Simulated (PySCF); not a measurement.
BrCs, triplet, at the geometry of the source list (a higher spin typed on purpose: for a closed-shell molecule this is an excited state) (core potentials on Cs).

The PySCF input:
```python
from pyscf import gto, scf, dft, solvent

mol = gto.Mole()
mol.atom = '''
    Cs   -1.00420000   -0.73990000   -0.87090000
    Br    1.00420000    0.73990000    0.87090000
'''
mol.basis = 'def2-svpd'
mol.ecp = {'Cs': 'def2-svpd'}
mol.spin = 2
mol.verbose = 4
mol.build()

mf = dft.UKS(mol)
mf.xc = 'pbe'
mf = mf.PCM()
mf.with_solvent.method = 'IEF-PCM'
mf.with_solvent.eps = 8.93
mf.kernel()
```

Q: What does this run give for the HOMO energy, dipole moment, <S^2>, Mulliken (on the basis functions themselves) charges in atom order, total energy?

A: 
```
Quantity                                                                         Result
------------------------------------------------------------------  -------------------
HOMO energy                                                                    -2.15 eV
dipole moment                                                                    2.09 D
<S^2>                                                                             2.001
Mulliken (on the basis functions themselves) charges in atom order  Cs1 -0.02, Br2 0.02
total energy                                                              -2593.5427 Eh
```

These values belong to the state on which the SCF converged, which isn't shown to be the lowest.
